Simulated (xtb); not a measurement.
C4H9O3Si, charge -1, singlet, from a rough starting geometry (a state made from the parent by changing its charge); xtb 6.7.1 with GFN2-xTB.

xtb was given this input:
```
$ xtb mol.xyz --gfn 2 --chrg -1 --opt vtight --json

# file mol.xyz
17

C     -1.04551923     2.22286633     0.04205603
C      0.09923164     1.51547243     0.10801859
Si     0.17167950    -0.45694696    -0.31033577
O      0.39858415    -0.74241259    -1.76931645
O     -1.04607026    -1.10195493     0.59101780
C     -2.26282016    -1.29810052    -0.04549730
O      1.44788363    -0.90915455     0.73116701
C      2.70621691    -0.66000677     0.31067981
H     -1.00114245     3.26382802     0.26813470
H     -1.92877026     1.80227645    -0.20288290
H      1.05566887     1.99916230     0.31565085
H     -2.26235507    -0.84712508    -1.08530236
H     -2.52945283    -2.33794389    -0.12282332
H     -3.04178688    -0.73382410     0.49706623
H      3.40402256    -1.15647830     0.97770581
H      2.96735375     0.33478775     0.26533687
H      2.83692422    -1.04496721    -0.70071536
```

It wrote (shortened):

```
   ID    Z sym.   atoms
    1    6 C      1, 2, 6, 8
    2   14 Si     3
    3    8 O      4, 5, 7
    4    1 H      9-17

           -------------------------------------------------
          |                Calculation Setup                |
           -------------------------------------------------

           -------------------------------------------------
          |                 G F N 2 - x T B                 |
           -------------------------------------------------

          ...................................................
          :                      SETUP                      :
          :.................................................:
          :  # basis functions                  47          :
          :  # atomic orbitals                  46          :
          :  # shells                           26          :
          :  # electrons                        48          :
          :  max. iterations                   250          :
          :  Hamiltonian                  GFN2-xTB          :
          :  restarted?                      false          :
          :  GBSA solvation                  false          :
          :  PC potential                    false          :
          :  electronic temp.          300.0000000     K    :
          :  accuracy                    1.0000000          :
          :  -> integral cutoff          0.2500000E+02      :
          :  -> integral neglect         0.1000000E-07      :
          :  -> SCF convergence          0.1000000E-05 Eh   :
          :  -> wf. convergence          0.1000000E-03 e    :
          :  Broyden damping             0.4000000          :
          :  net charge                         -1          :
          :  unpaired electrons                  0          :
          ...................................................

 iter      E             dE          RMSdq      gap      omega  full diag
   1    -27.5453573 -0.275454E+02  0.954E+00    4.48       0.0  T
   2    -27.6528972 -0.107540E+00  0.749E+00    3.87       1.0  T
   3    -27.6370212  0.158761E-01  0.382E+00    3.93       1.0  T
   4    -27.6039853  0.330359E-01  0.252E+00    3.80       1.0  T
   5    -27.6647361 -0.607508E-01  0.737E-01    3.94       1.0  T
   6    -27.6644564  0.279765E-03  0.312E-01    3.92       1.0  T
   7    -27.6652010 -0.744644E-03  0.167E-01    3.94       1.0  T
   8    -27.6653254 -0.124358E-03  0.503E-02    3.93       1.0  T
   9    -27.6653272 -0.179547E-05  0.247E-02    3.93       1.0  T
  10    -27.6653276 -0.409585E-06  0.101E-02    3.93       2.4  T
  11    -27.6653281 -0.539861E-06  0.155E-03    3.93      15.7  T
  12    -27.6653281 -0.272933E-08  0.613E-04    3.93      39.6  T
  13    -27.6653281 -0.214474E-09  0.167E-04    3.93     145.3  T

   *** convergence criteria satisfied after 13 iterations ***

         :::::::::::::::::::::::::::::::::::::::::::::::::::::
         ::                     SUMMARY                     ::
         :::::::::::::::::::::::::::::::::::::::::::::::::::::
         :: total energy             -27.364945952200 Eh    ::
         :: gradient norm              0.159551958927 Eh/a0 ::
         :: HOMO-LUMO gap              3.927446064739 eV    ::
         ::.................................................::
         :: SCC energy               -27.665281118290 Eh    ::
         :: -> isotropic ES            0.203363606444 Eh    ::
         :: -> anisotropic ES          0.011006268959 Eh    ::
         :: -> anisotropic XC         -0.015331397887 Eh    ::
         :: -> dispersion             -0.013116463234 Eh    ::
         :: repulsion energy           0.300335166090 Eh    ::
         :: add. restraining           0.000000000000 Eh    ::
         :: total charge              -1.000000000000 e     ::
         :::::::::::::::::::::::::::::::::::::::::::::::::::::

      -----------------------------------------------------------
     |                   =====================                   |
     |                        A N C O P T                        |
     |                   =====================                   |
     |               Approximate Normal Coordinate               |
     |                Rational Function Optimizer                |
      -----------------------------------------------------------
      -----------------------------------------------------------
     |                   =====================                   |
     |                        A N C O P T                        |
     |                   =====================                   |
     |               Approximate Normal Coordinate               |
     |                Rational Function Optimizer                |
      -----------------------------------------------------------

          ...................................................
          :                      SETUP                      :
          :.................................................:
          :   optimization level         verytight          :
          :   max. optcycles                   340          :
          :   ANC micro-cycles                  20          :
          :   degrees of freedom                45          :
          :.................................................:
          :   RF solver                   davidson          :
          :   write xtbopt.log                true          :
          :   linear?                        false          :
          :   energy convergence         0.1000000E-06 Eh   :
          :   grad. convergence          0.2000000E-03 Eh/α :
          :   maxmium RF displ.          1.0000000          :
          :   Hlow (freq-cutoff)         0.1000000E-01      :
          :   Hmax (freq-cutoff)         5.0000000          :
          :   S6 in model hess.         20.0000000          :
          ...................................................

generating ANC from exact Hessian ...
Using Lindh-Hessian (1995)
[...]
 * total energy  :   -27.3836041 Eh     change       -0.1218844E-04 Eh
 * total energy  :   -27.3836087 Eh     change       -0.4575854E-05 Eh
 * total energy  :   -27.3836150 Eh     change       -0.6329927E-05 Eh
 * total energy  :   -27.3836196 Eh     change       -0.4610033E-05 Eh
 * total energy  :   -27.3836222 Eh     change       -0.2543853E-05 Eh
 * total energy  :   -27.3836243 Eh     change       -0.2096987E-05 Eh
 * total energy  :   -27.3836257 Eh     change       -0.1456220E-05 Eh
 * total energy  :   -27.3836263 Eh     change       -0.5420138E-06 Eh
 * total energy  :   -27.3836265 Eh     change       -0.2039476E-06 Eh
 * total energy  :   -27.3836267 Eh     change       -0.2594468E-06 Eh
 * total energy  :   -27.3836269 Eh     change       -0.1455414E-06 Eh
 * total energy  :   -27.3836269 Eh     change       -0.6626744E-07 Eh
   *** GEOMETRY OPTIMIZATION CONVERGED AFTER 48 ITERATIONS ***
         :: total energy             -27.383626926053 Eh    ::
[...]
          |                Property Printout                |
           -------------------------------------------------

    * Orbital Energies and Occupations

         #    Occupation            Energy/Eh            Energy/eV
      -------------------------------------------------------------
         1        2.0000           -0.5872893             -15.9810
       ...           ...                  ...                  ...
        12        2.0000           -0.3641846              -9.9100
        13        2.0000           -0.3444739              -9.3736
        14        2.0000           -0.3392142              -9.2305
        15        2.0000           -0.3161026              -8.6016
        16        2.0000           -0.2912711              -7.9259
        17        2.0000           -0.2664639              -7.2509
        18        2.0000           -0.2649163              -7.2087
        19        2.0000           -0.2534776              -6.8975
        20        2.0000           -0.2427561              -6.6057
        21        2.0000           -0.2403398              -6.5400
        22        2.0000           -0.2216456              -6.0313
        23        2.0000           -0.2157307              -5.8703
        24        2.0000           -0.1985845              -5.4038 (HOMO)
        25                         -0.0483234              -1.3149 (LUMO)
        26                          0.1214702               3.3054
        27                          0.1326835               3.6105
        28                          0.1681542               4.5757
        29                          0.2496989               6.7947
        30                          0.2639123               7.1814
        31                          0.2712298               7.3805
        32                          0.2819243               7.6716
        33                          0.3096922               8.4272
        34                          0.3151059               8.5745
        35                          0.3335888               9.0774
       ...                                ...                  ...
        46                          1.1310374              30.7771
      -------------------------------------------------------------
                  HL-Gap            0.1502611 Eh            4.0888 eV
             Fermi-level           -0.1234540 Eh           -3.3594 eV

     #   Z          covCN         q      C6AA      α(0)
     1   6 C        2.843    -0.093    30.325     9.025
     2   6 C        2.776    -0.129    31.277     9.160
     3  14 Si       3.545     0.599    96.726    18.951
     4   8 O        0.771    -0.565    25.333     6.746
     5   8 O        1.621    -0.429    21.432     6.249
     6   6 C        3.800     0.079    19.263     6.249
     7   8 O        1.621    -0.437    21.589     6.271
     8   6 C        3.802     0.081    19.232     6.244
     9   1 H        0.925    -0.025     3.535     2.940
    10   1 H        0.926    -0.007     3.178     2.788
    11   1 H        0.925    -0.014     3.306     2.843
    12   1 H        0.924    -0.003     3.103     2.755
    13   1 H        0.924    -0.008     3.195     2.795
    14   1 H        0.923    -0.018     3.387     2.878
    15   1 H        0.924    -0.010     3.231     2.811
    16   1 H        0.923    -0.023     3.496     2.924
    17   1 H        0.924    -0.000     3.065     2.738

 Mol. C6AA /au·bohr⁶  :       3580.270477
 Mol. C8AA /au·bohr⁸  :      94834.640485
 Mol. α(0) /au        :         94.366400

Wiberg/Mayer (AO) data.
largest (>0.10) Wiberg bond orders for each atom

 ---------------------------------------------------------------------------
     #   Z sym  total        # sym  WBO       # sym  WBO       # sym  WBO
 ---------------------------------------------------------------------------
     1   6 C    3.986 --     2 C    2.022    10 H    0.982     9 H    0.973
     2   6 C    3.926 --     1 C    2.022    11 H    0.982     3 Si   0.789
     3  14 Si   4.313 --     4 O    1.880     5 O    0.875     7 O    0.866
                             2 C    0.789
     4   8 O    2.053 --     3 Si   1.880
     5   8 O    2.112 --     6 C    1.062     3 Si   0.875
     6   6 C    3.976 --     5 O    1.062    12 H    0.991    14 H    0.982
                            13 H    0.979
     7   8 O    2.098 --     8 C    1.063     3 Si   0.866
     8   6 C    3.977 --     7 O    1.063    17 H    0.990    16 H    0.983
                            15 H    0.979
     9   1 H    0.999 --     1 C    0.973
    10   1 H    1.000 --     1 C    0.982
    11   1 H    1.000 --     2 C    0.982
    12   1 H    1.000 --     6 C    0.991
    13   1 H    1.000 --     6 C    0.979
    14   1 H    1.000 --     6 C    0.982
    15   1 H    1.000 --     8 C    0.979
    16   1 H    0.999 --     8 C    0.983
    17   1 H    1.000 --     8 C    0.990
 ---------------------------------------------------------------------------

Topologies differ in total number of bonds
Writing topology from bond orders to xtbtopo.mol

molecular dipole:
                 x           y           z       tot (Debye)
 q only:       -0.302       0.881       0.527
   full:       -0.416       1.183       1.160       4.341
molecular quadrupole (traceless):
                xx          xy          yy          xz          yz          zz
 q only:        3.724       2.623      -1.894       0.458      -0.253      -1.831
  q+dip:        2.481       1.803       0.599       1.916       0.452      -3.080
   full:        7.598       2.701      -0.798       1.844      -0.215      -6.801

optimized geometry written to: xtbopt.xyz

           -------------------------------------------------
          | TOTAL ENERGY              -27.383626926053 Eh   |
          | GRADIENT NORM               0.000111533901 Eh/α |
          | HOMO-LUMO GAP               4.088813777809 eV   |
           -------------------------------------------------

normal termination of xtb
```
